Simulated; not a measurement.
The numbers below are computed, except where a source is named.
Question: Valence configurations of Cf2+ (all share [Rn]). Level of theory: scalar-relativistic Kohn-Sham, r2SCAN, spin-polarised, spherical densities, finite nucleus; open shells are filled with parallel spins first (spin-orbit coupling, left out, can overturn this in heavy ions); meta-GGA in the generalised Kohn-Sham scheme; Fermi nuclear charge, rms radius 5.84 fm (estimated from 0.836 A^(1/3) + 0.57 fm) (a radial shooting solver on a logarithmic mesh with Libxc functionals). Order these by energy: 5f8 7p2; 5f8 6d1 7s1; 5f8.5 7p1.5; 5f9 7s1; 5f8 7s2; 5f10; 5f8 6d1 7p1; 5f6 7s2 7p2; 5f9 7p1; 5f9 6d1.

Answer: From the lowest, in eV above it: 5f10 0.000; 5f9 7s1 2.832; 5f9 6d1 4.290; 5f9 7p1 8.763; 5f8 6d1 7s1 9.417; 5f8 7s2 10.533; 5f8.5 7p1.5 14.796; 5f8 6d1 7p1 15.958; 5f8 7p2 22.076; 5f6 7s2 7p2 58.573. NIST lists [Rn] 5f10 as the ground configuration; this level of theory agrees among the configurations tried. The energies are those of spherical high-spin densities, not of single terms.

Time and hardware: 10 timed runs behind this took 0.31 to 0.38 s of wall time each (median 0.34 s), on one thread (processor not recorded).
